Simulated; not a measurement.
`FCO[SiH2][SeH]` + `[CH3][InH][Cl]` → `[CH3][In]([Cl])[SeH]` + `FCO[SiH3]`  (formal exchange of groups at the Se–Si bond)

Program: an electronic-structure code. Geometries: PBE0-D4/def2-TZVP. ΔE: electronic, gas phase. CCSD(T)/CBS is the MP2 limit (def2-TZVPP, def2-QZVPP) plus CCSD(T) − MP2 in def2-TZVPP, frozen cores. DFT in def2-TZVPP. def2 core potentials past Kr. For In, Se outer-core shells are correlated without core-valence functions, which leaves a few kJ/mol of doubt a bond. Scalar relativity is left out up to krypton. One conformer a species, not always the lowest.

`FCO[SiH2][SeH]`:

Z-matrix (Å, degrees):
```
C
O 1 1.374
F 1 1.376 2 110.4
H 1 1.096 2 111.5 3 -118.7
H 1 1.092 2 108.4 3 117.8
Si 2 1.654 1 125.6 3 61.8
Se 6 2.273 2 112.6 1 48.6
H 6 1.477 2 104.0 1 169.4
H 6 1.480 2 112.0 1 -68.9
H 7 1.469 6 92.8 2 71.0
```

`[CH3][InH][Cl]`:

Z-matrix (Å, degrees):
```
C
In 1 2.131
H 1 1.091 2 108.7
H 1 1.089 2 111.9 3 -121.5
H 1 1.091 2 108.6 3 117.5
Cl 2 2.357 1 111.0 3 -51.7
H 2 1.708 1 137.6 3 128.5
```

`[CH3][In]([Cl])[SeH]`:

```xyz
8

C    -0.724   -1.040    1.005
In    0.274    0.388   -0.223
Cl    1.560    2.041    0.832
Se    0.335    0.637   -2.704
H    -1.387   -1.664    0.407
H     0.025   -1.662    1.496
H    -1.296   -0.508    1.765
H     1.215    1.807   -2.578
```

`FCO[SiH3]`:

Z-matrix (Å, degrees):
```
C
O 1 1.369
F 1 1.378 2 110.6
H 1 1.098 2 111.9 3 118.7
H 1 1.092 2 108.7 3 -117.9
Si 2 1.660 1 124.0 3 -63.6
H 6 1.480 2 105.6 1 -159.4
H 6 1.482 2 111.6 1 80.8
H 6 1.488 2 109.0 1 -40.2
```

Problem. Is it downhill or uphill in electronic energy at CCSD(T)/CBS, and by how much? (Estimate.)

Solution. The program gave: Downhill: ΔE = -11.0 kcal/mol.

Problem. What do these levels give: ωB97X-V, ωB97M-V, B2PLYP, PBE0, MP2/def2-TZVPP, CCSD(T)/def2-TZVPP? (Estimate.)

Solution. The calculation gave: ωB97X-V -9.7, ωB97M-V -9.4, B2PLYP -11.6, PBE0 -9.9, MP2/def2-TZVPP -11.5, CCSD(T)/def2-TZVPP -10.8 kcal/mol.

Largest T1 diagnostic among the species: 0.012.

In def2-TZVPP, CCSD(T) changes the Hartree–Fock value by +2.3 kcal/mol (the triples alone add +0.1 kcal/mol) and MP2 changes it by +1.7 kcal/mol. The D4 term adds +0.9 kcal/mol with B3LYP and +0.4 kcal/mol with PBE0; it sums over pairs of atoms, weighted by their polarisabilities, and B3LYP, whose exchange is more repulsive, gets the larger term.

B3LYP here is the variant with VWN-RPA as its local correlation; programs differ in this.

Wall-clock times of runs on species here (7 to 10 atoms): PBE0-D4/def2-TZVPP single point (4 runs), 2.8 to 4 s each; wB97X-V/def2-TZVPP single point (4 runs), 4.5 to 9 s each; wB97M-V/def2-TZVPP single point (4 runs), 6.5 to 14 s each; MP2/def2-QZVPP single point (4 runs), 7.5 to 25 s each; CCSD(T)/def2-TZVPP single point (4 runs), 32 s to 3.6 min each; PBE0-D4/def2-TZVP vibrational analysis (3 runs), 69 s to 2.4 min each. They ran on 2 to 4 threads of Arm Neoverse V1 or Intel Xeon at 2.6 GHz (where recorded). Some hosts were shared, so the times are rough. The program was a development build.
